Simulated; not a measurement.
A set of 12 reactions (ligand exchange), with CCSD(T)/CBS values in kJ/mol:

```
                                                                                             reaction      ΔE
                                                  `BC1[SiH2]S1` + `[AsH3]` → `B[AsH2]` + `C1[SiH2]S1`    17.3
                                          `BO[Si](C)(O)O` + `C[SiH2]O` → `BO[SiH2]C` + `C[Si](O)(O)O`    -5.8
                                        `[SiH3]C#CS[SiH3]` + `CB(C)N` → `CB(C)N[SiH3]` + `[SiH3]C#CS`    21.7
             `[SiH3][SiH2]OBCl` + `[CH3][Al]([CH3])[OH]` → `[CH3][Al]([CH3])[O]BCl` + `O[SiH2][SiH3]`   -22.2
                                             `BC(O)OBCl` + `[SiH3][SeH]` → `[SiH3][Se]BCl` + `BC(O)O`    51.2
                                     `CSC([SiH3])S` + `[NH2][Ge][OH]` → `[NH2][Ge][O][SiH3]` + `CSCS`  -114.9
`F[CH]([SiH3])[AlH][SiH3]` + `[OH][GeH]([F])[SH]` → `[OH][GeH]([F])[S][SiH3]` + `F[CH]([AlH2])[SiH3]`   -54.0
                                                             `FC[S][SnH3]` + HI → `[SnH3][I]` + `FCS`   -56.8
                                                    `C[B](F)[SnH3]` + `BNC` → `BN(C)B(C)F` + `[SnH4]`  -101.4
                                   `[AlH2][S][SnH3]` + `N=C(N)O` → `N/C(O)=[N]\[AlH2]` + `[SH][SnH3]`    22.8
                            `C/C([SiH3])=C\N` + `C=C[Si](O)(O)O` → `C=C[Si](O)(O)O[SiH3]` + `C/C=C/N`   -91.3
                                                                      `BCBO` + CH₃NH₂ → `BNC` + `CBO`  -144.5
```

Calculated with an electronic-structure code (gas phase, PBE0-D4/def2-TZVP geometries, no zero-point term in ΔE). CCSD(T)/CBS adds triple-zeta CCSD(T) − MP2 to the extrapolated MP2 energy (def2 sets, frozen cores). This one scheme is used for every species. Double bonds are as drawn, so ΔE can hold a change between cis and trans. Functionals use def2-TZVPP. B3LYP here is the variant with VWN-RPA as its local correlation; programs differ in this. Elements past krypton have def2 core potentials. For As, Ge, I, Se, Sn outer-core shells are correlated without core-valence functions, which leaves a few kJ/mol of doubt a bond. Scalar relativity is left out up to krypton. One conformer a species, not always the lowest. Close contacts that the SMILES don't draw, and that count in the energies: Cl···Al 2.55 Å in `[CH3][Al]([CH3])[O]BCl`; O···B 1.70 Å in `BC(O)OBCl`; O···B 1.66 Å in `BC(O)O`.

(1) Give the mean, mean absolute and largest difference (level minus CCSD(T)/CBS, kJ/mol) for: r2SCAN-D4, B3LYP-D4, ωB97X-V, B2PLYP, r2SCAN, HF/def2-TZVPP, MP2/def2-TZVPP, CCSD/def2-TZVPP, CCSD(T)/def2-TZVPP, HF/def2-QZVPP, MP2/def2-QZVPP, HF/CBS(def2), MP2/CBS(def2), CCSD/CBS(def2). (Estimate.)

The largest T1 diagnostic in the set is 0.014, for `[NH2][Ge][OH]` (customary mark 0.02).

CCSD(T)/CBS is a level of theory with its own doubt, and the functionals carry their triple-zeta basis error, so these figures describe this set and don't rank the functionals.

Results:

(1) The program gave:
```tsv
level	mean	mean absolute	largest
r2SCAN-D4	0.2	3.2	-6.6
B3LYP-D4	-0.3	4.0	-12.6
ωB97X-V	0.0	2.3	7.2
B2PLYP	-1.4	3.9	-11.3
r2SCAN	0.0	3.0	-6.7
HF/def2-TZVPP	-6.6	13.8	-32.0
MP2/def2-TZVPP	-1.2	3.2	-7.9
CCSD/def2-TZVPP	-0.8	4.3	7.4
CCSD(T)/def2-TZVPP	0.1	2.8	7.6
HF/def2-QZVPP	-6.9	14.4	-33.4
MP2/def2-QZVPP	-1.3	2.7	-10.6
HF/CBS(def2)	-6.9	14.5	-33.6
MP2/CBS(def2)	-1.3	3.0	-12.3
CCSD/CBS(def2)	-0.9	2.3	-4.9
```

Wall-clock times of runs on species here (2 to 15 atoms): PBE0-D4/def2-TZVPP single point (47 runs), 0.35 to 6.5 s each on 2 to 4 threads, plus one NVIDIA H100 GPU for 3 of the runs; r2SCAN-D4/def2-TZVPP single point (47 runs), 0.65 to 11 s each on 2 to 4 threads, plus one NVIDIA H100 GPU for 3 of the runs; wB97X-V/def2-TZVPP single point (47 runs), 0.8 to 18 s each on 2 to 4 threads, plus one NVIDIA H100 GPU for 3 of the runs; MP2/def2-QZVPP single point (42 runs), 3.3 to 57 s each on 2 to 4 threads, plus one NVIDIA H100 GPU for 3 of the runs; PBE0-D4/def2-TZVP relaxation (47 runs), 1.4 s to 3 min each on 2 to 4 threads, plus one NVIDIA H100 GPU for 4 of the runs; PBE0-D4/def2-TZVP vibrational analysis (34 runs), 3.6 s to 4.8 min each on 2 to 4 threads. They ran on various AMD EPYC, Arm Neoverse and Intel Xeon processors (where recorded). Some hosts and some GPUs were shared with other jobs. The program was a development build.
